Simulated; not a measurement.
All-electron atom: Rg I in [Rn] 5f14 6d9.75 7s1 7p0.25 (fractional occupations, a model configuration). Method: scalar-relativistic Kohn-Sham, revPBE, spin-polarised, spherical densities, finite nucleus; open shells are filled with parallel spins first (spin-orbit coupling, left out, can overturn this in heavy ions); Fermi nuclear charge, rms radius 6.05 fm (estimated from 0.836 A^(1/3) + 0.57 fm); computed with a radial shooting solver on a logarithmic mesh with Libxc functionals.

Normalised radial functions P(r) = r R(r), r in bohr:

r	6d up	7p up
0.002045	0.0002	0.0033
0.002862	0.0004	0.0055
0.004005	0.0009	0.0088
0.005604	0.0021	0.0139
0.007842	0.0048	0.0212
0.01097	0.0108	0.0305
0.01536	0.0234	0.0402
0.02149	0.0478	0.0456
0.03007	0.0897	0.0384
0.04208	0.1473	0.0105
0.05888	0.1960	-0.0334
0.0824	0.1756	-0.0613
0.1144	0.0305	-0.0293
0.1601	-0.1938	0.0539
0.224	-0.2552	0.0764
0.3134	0.0292	-0.0335
0.4386	0.3738	-0.1182
0.6137	0.2504	0.0026
0.8588	-0.3127	0.1740
1.202	-0.7616	0.1293
1.682	-0.7905	-0.1176
2.353	-0.5491	-0.3645
3.293	-0.2786	-0.4726
4.608	-0.1021	-0.4348
6.448	-0.0256	-0.3149
9.023	-0.0038	-0.1750
12.63	-0.0003	-0.0683
17.67	0.0000	-0.0154

6d up: eigenvalue -7.432 eV, 3 radial nodes at r = 0.120, 0.306, 0.723 bohr, <r> = 1.85 bohr, 90 % of the charge inside 2.85 bohr. 7p up: eigenvalue -1.338 eV, 5 radial nodes at r = 0.0459, 0.130, 0.289, 0.611, 1.46 bohr, <r> = 4.94 bohr, 90 % of the charge inside 7.98 bohr.

Time and hardware: the calculation behind this took 0.5 s of wall time on one thread (processor not recorded).
